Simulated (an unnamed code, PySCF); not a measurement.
C2H5ClO2Si, SMILES C=C(Cl)[SiH](O)O. Atoms are numbered in the order given.

```xyz
11

C     -2.0740     0.0265     0.2032
C     -0.8433     0.2490    -0.2589
Cl    -0.5039     1.5864    -1.3379
Si     0.6730    -0.7675     0.1411
O      1.7973     0.0809     1.0175
O      0.1345    -1.9987     1.1033
H     -2.9279     0.6566    -0.0624
H     -2.2327    -0.8215     0.8751
H      1.2853    -1.2373    -1.1341
H      2.3453     0.7138     0.5453
H      0.7748    -2.3766     1.7131
```
Charge 0, spin multiplicity 1.

The structure is a stationary point at PBE0-D3(BJ)/def2-SVP. The structure was generated by enumeration, and PubChem lists no compound with its InChIKey, so it may never have been made. Other conformers were not sampled.

Two levels are set side by side: PBE-D3(BJ)/def2-SVP (unnamed code) and PBE0-D3(BJ)/def2-SVP (unnamed code). Each level has its own optimised geometry; the coordinates shown are those of the second. Frequencies come from the Hessian of PySCF at each geometry. Differences are taken from unrounded values.

| quantity | PBE0-D3(BJ) | PBE-D3(BJ) | PBE-D3(BJ) minus PBE0-D3(BJ) |
|---|---|---|---|
| mean bond length (Å) | 1.387 | 1.399 | 0.012 |
| bond C1–C2 (Å) | 1.333 | 1.344 | 0.011 |
| bond C2–Cl3 (Å) | 1.752 | 1.766 | 0.014 |
| bond C2–Si4 (Å) | 1.869 | 1.878 | 0.009 |
| bond Si4–O5 (Å) | 1.659 | 1.677 | 0.018 |
| bond Si4–O6 (Å) | 1.653 | 1.670 | 0.018 |
| bond C1–H7 (Å) | 1.094 | 1.102 | 0.008 |
| bond C1–H8 (Å) | 1.093 | 1.102 | 0.008 |
| bond Si4–H9 (Å) | 1.491 | 1.504 | 0.013 |
| bond O5–H10 (Å) | 0.961 | 0.972 | 0.011 |
| bond O6–H11 (Å) | 0.962 | 0.973 | 0.011 |
| highest harmonic wavenumber (cm⁻¹) | 3942 | 3774 | -168 |
| mean harmonic wavenumber (cm⁻¹) | 1146 | 1105 | -41 |
| zero-point energy (kcal/mol) | 44.22 | 42.65 | -1.57 |

GGA bonds tend to be longer and softer than those of functionals with exact exchange. Differences between two approximate levels are no errors against the true value.
